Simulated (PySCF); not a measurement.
Species: CH₄O₄Si.
SMILES with atom numbers: `[O:1]=[CH:2][O:3][SiH:4]([OH:5])[OH:6]` (hydrogens: H7 on C2; H8 on Si4; H9 on O5; H10 on O6)

Method used: PBE0-D3(BJ)/def2-SVP geometry optimisation, gas phase (PySCF 2.14.0).

**Question.** What internal coordinates does the optimisation give?

**Answer.** 
```json
{"bond": "O1=C2", "length (Å)": "1.206", "order": "double"}
{"bond": "C2–O3", "length (Å)": "1.320", "order": "single"}
{"bond": "O3–Si4", "length (Å)": "1.726", "order": "single"}
{"bond": "Si4–O5, Si4–O6", "length (Å)": "1.637", "order": "single"}
{"bond": "C2–H7", "length (Å)": "1.109", "order": "single"}
{"bond": "Si4–H8", "length (Å)": "1.472", "order": "single"}
{"bond": "O5–H9", "length (Å)": "0.976", "order": "single"}
{"bond": "O6–H10", "length (Å)": "0.962", "order": "single"}
```

Bonds in one row agree within 0.01 Å and their mean is given. Orders are formal, as drawn. A selection of angles:
```json
{"angle": "O1–C2–O3", "degrees": "125.9"}
{"angle": "O1–C2–H7", "degrees": "122.7"}
{"angle": "O3–C2–H7", "degrees": "111.4"}
{"angle": "C2–O3–Si4", "degrees": "126.4"}
{"angle": "O3–Si4–O5", "degrees": "106.9"}
{"angle": "O3–Si4–H8", "degrees": "105.5"}
{"angle": "O5–Si4–O6", "degrees": "112.3"}
{"angle": "O5–Si4–H8", "degrees": "116.6"}
{"angle": "O6–Si4–H8", "degrees": "106.7"}
{"angle": "Si4–O5–H9", "degrees": "111.4"}
{"angle": "Si4–O6–H10", "degrees": "117.4"}
```

Dihedral angles: O1–C2–O3–Si4 3° (synperiplanar); C2–O3–Si4–O5 -16° (synperiplanar); H9–O5–Si4–O3 17° (synperiplanar); H10–O6–Si4–O3 82° (synclinal). The mirror-image conformer, all signs reversed, is as good.

The C–O distances run from 1.206 Å (O1=C2, drawn double) to 1.320 Å (C2–O3, drawn single), a spread of 0.114 Å. Si4 (oxygen-bound silicon) is distorted tetrahedral (angles from 105.5° to 116.6°). O3 (oxygen singly bound to a carbonyl carbon) is bent (angle 126.4°). H9 on O5 lies 1.91 Å from O1, 5 bonds away (angle at H 141°; Bondi radii sum to 2.72 Å): the geometry of an intramolecular hydrogen bond. The O–Si distances run from 1.637 Å (Si4–O6, drawn single) to 1.726 Å (O3–Si4, drawn single), a spread of 0.089 Å. Of the pairs four or more bonds apart, those above aside, C2···H9 is among the closest relative to their van der Waals radii: 2.53 Å, 87 % of the sum of Bondi's values.

Point group: C1 (no symmetry element, even within 0.4 Å). No frequency check. The numbers are those of one conformer (O1–C2–O3–Si4 3°, C2–O3–Si4–O5 -16°, O3–Si4–O5–H 17°, O3–Si4–O6–H 82°).

The PBE0-D3(BJ)/def2-SVP geometry optimisation behind this (10 atoms in its input) took 91 s of wall time on one thread (processor not recorded).
